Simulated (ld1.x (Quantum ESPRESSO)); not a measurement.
## PBE TM dataset for gold (Au), fully relativistic all-electron reference.

```json
{
 "Element": "gold (Au)",
 "Generator": "ld1.x (Quantum ESPRESSO) 7.5",
 "Type": "norm-conserving Troullier–Martins (Kleinman–Bylander form)",
 "Functional": "PBE",
 "Relativity": "fully relativistic",
 "Frozen core": "[Kr] 4d10 4f14",
 "Valence charge": "19",
 "Reference configuration": "5s2 5p6 5d10 6s0 6p0 (charge +1)",
 "Partial waves": "5p (bound): rc 1.85 bohr; 5d (bound): rc 1.40 bohr; 5s (bound): rc 1.45 bohr",
 "Local potential": "the s channel",
 "Core correction": "none"
}
```

Open shells are filled in proportion to 2j + 1 (rel_dist='average').

All-electron outer shells of the reference configuration (PBE, scalar-relativistic, ld1.x):

```tsv
shell	level (eV)	outermost node (bohr)	outermost maximum (bohr)
5s	-116.88	0.48	0.84
4f	-89.58	–	0.37
5p	-68.34	0.52	0.96
5d	-15.33	0.56	1.21
6s	-13.21	1.11	2.24
6p	-6.71	1.31	3.06
```

(1) Estimate the cutoffs (Ry, on a coarse ladder) from which the occupation-weighted sum of valence levels, in a spherical-Bessel basis at the reference potential, stays within 10 and 1 mRy of its value at 400 Ry.

(2) Does the potential have ghost states?

(3) Which valence shell sets the plane-wave cutoff?

(4) Tests: 5s2 5p6 5d10 6s1 6p0; 5s2 5p6 5d9 6s0 6p0; 5s2 5p6 5d8 6s0 6p0; 5s2 5p5 5d10 6s1 6p0; 5s1 5p6 5d10 6s1 6p0; 5s2 5p6 5d9 6s1 6p0; 5s2 5p6 5d10 6s0 6p1. Which has the largest error in its energy relative to the reference configuration, and how large is it?

Results:

(1) 80 Ry and 100 Ry.

(2) No extra level below or beside the all-electron valence levels (p1/2, p3/2, d3/2, d5/2, s, f tested).

(3) 5s: its level needs 90 Ry to come within 1 mRy, against 50 Ry for 5d.

(4) 5s1 5p6 5d10 6s1 6p0, with +3364 meV (all-electron minus pseudo) on +105.62 eV.

Run time: the run behind this took 2.9 s on one thread (processor not recorded).
